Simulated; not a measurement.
Np+, configuration [Rn] 5f4 6d1 6f1 (not the ground configuration).

Method: Dirac Kohn-Sham, PBE, spin-unpolarised, spherical densities, finite nucleus; open shells are shared between the two j in proportion to 2j + 1; Fermi nuclear charge, rms radius 5.7436 fm; computed with a radial shooting solver on a logarithmic mesh with Libxc functionals.

Energy parts (eV):
| part | energy |
|---|---|
| total | -785305.08 |
| kinetic | 965902.94 |
| electron-nucleus | -2029473.88 |
| Hartree | 291539.75 |
| exchange-correlation | -13273.89 |

Orbitals (lengths in bohr, moments of r in powers of bohr; <r^-3> diverges for s and p1/2; r(90%) holds 90 % of the orbital's charge):
| orbital | occ. | eigenvalue (eV) | <r^-3> | <1/r> | r(90%) | <r^2> |
|---|---|---|---|---|---|---|
| 1s1/2 | 2 | -118745.0 | - | 124.8 | 0.0249 | 0.0002542 |
| 2s1/2 | 2 | -22278.80 | - | 31.65 | 0.0881 | 0.003737 |
| 2p1/2 | 2 | -21514.77 | - | 31.64 | 0.0762 | 0.002565 |
| 2p3/2 | 4 | -17476.17 | 36750 | 23.08 | 0.0899 | 0.003729 |
| 3s1/2 | 2 | -5652.115 | - | 11.51 | 0.214 | 0.02417 |
| 3p1/2 | 2 | -5299.143 | - | 11.42 | 0.206 | 0.02167 |
| 3p3/2 | 4 | -4366.009 | 9159 | 9.158 | 0.232 | 0.02778 |
| 3d3/2 | 4 | -3800.282 | 1632 | 9.062 | 0.207 | 0.02081 |
| 3d5/2 | 6 | -3612.020 | 1248 | 8.610 | 0.214 | 0.02244 |
| 4s1/2 | 2 | -1457.478 | - | 4.934 | 0.451 | 0.1119 |
| 4p1/2 | 2 | -1296.837 | - | 4.827 | 0.453 | 0.1113 |
| 4p3/2 | 4 | -1052.238 | 2430 | 4.049 | 0.504 | 0.1386 |
| 4d3/2 | 4 | -794.6903 | 407.0 | 3.870 | 0.512 | 0.1377 |
| 4d5/2 | 6 | -749.8338 | 302.8 | 3.712 | 0.527 | 0.1463 |
| 4f5/2 | 6 | -411.2332 | 75.20 | 3.449 | 0.534 | 0.1392 |
| 4f7/2 | 8 | -399.4337 | 70.28 | 3.389 | 0.542 | 0.1434 |
| 5s1/2 | 2 | -333.5541 | - | 2.196 | 0.923 | 0.4780 |
| 5p1/2 | 2 | -270.5113 | - | 2.086 | 0.966 | 0.5179 |
| 5p3/2 | 4 | -211.8704 | 580.3 | 1.797 | 1.08 | 0.6449 |
| 5d3/2 | 4 | -119.0777 | 80.70 | 1.575 | 1.23 | 0.8138 |
| 5d5/2 | 6 | -110.3444 | 59.17 | 1.515 | 1.27 | 0.8685 |
| 5f5/2 | 1.71429 | -14.3741 | 6.616 | 0.9801 | 2.20 | 2.289 |
| 5f7/2 | 2.28571 | -13.3948 | 5.998 | 0.9536 | 2.28 | 2.435 |
| 6s1/2 | 2 | -59.3274 | - | 0.9264 | 2.04 | 2.315 |
| 6p1/2 | 2 | -40.9644 | - | 0.8215 | 2.31 | 2.893 |
| 6p3/2 | 4 | -31.3215 | 91.36 | 0.7016 | 2.65 | 3.790 |
| 6d3/2 | 0.4 | -11.2536 | 6.698 | 0.4754 | 4.03 | 8.246 |
| 6d5/2 | 0.6 | -10.5466 | 4.739 | 0.4537 | 4.21 | 9.008 |
| 6f5/2 | 0.428571 | -2.5035 | 0.06321 | 0.1371 | 12.3 | 80.91 |
| 6f7/2 | 0.571429 | -2.4940 | 0.06425 | 0.1367 | 12.3 | 81.68 |
| 7s1/2 | 0 | -11.7626 | - | 0.3575 | 5.08 | 14.04 |
| 7p1/2 | 0 | -8.0592 | - | 0.2914 | 6.29 | 21.04 |
| 7p3/2 | 0 | -6.8998 | 11.10 | 0.2529 | 7.18 | 27.49 |

The highest occupied level is 6f7/2 at -2.494 eV. The configuration is held as typed, so some empty levels lie below it. The electron density at the nucleus is 6.755e+06 e/bohr^3. The density falls to 0.001 e/bohr^3 at r = 4.16 bohr.

The run behind this needed 0.33 s on one thread (processor not recorded).
